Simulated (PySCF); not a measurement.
2p core levels of Cu(CO)Br

Species: Cu(CO)Br, CBrCuO (singlet state).
Bonds: Cu1–C2, Cu1–Br4, C2–O3.

Level of theory: delta-SCF UKS SCAN, pcX-2 on the ionised atom (unc-x2c-TZVPall on a metal), pcseg-1 elsewhere, spin-free X2C in PySCF. These are vertical core ionisation energies against the vacuum level, from separate self-consistent calculations with and without the core hole. The 2p values add to the ΔSCF energy of one spin-free hole a correction within the shell (spin–orbit coupling, ligand field). The splitting includes the ligand field, and 2p3/2 is the mean of two sublevels.

Problem. Give the 2p3/2 and 2p1/2 binding energies and the splitting.

Solution. 
```tsv
atom	environment	2p3/2 (eV)	2p1/2 (eV)	splitting (eV)	mean of the shell (eV)
Cu1	copper bonded to Br and C	940.03	960.68	20.65	946.92
```

Not every level is listed. No level of bromine, carbon or oxygen is listed. Satellites of the metal's 2p lines aren't described. Isolated species at its PBE0-D3(BJ)/def2-SVP geometry, gas phase. Metal 2p energies of this one-determinant scheme are less reliable than its 1s energies.

The run took 11 s on an Arm Neoverse V1 with one thread, on a shared host.
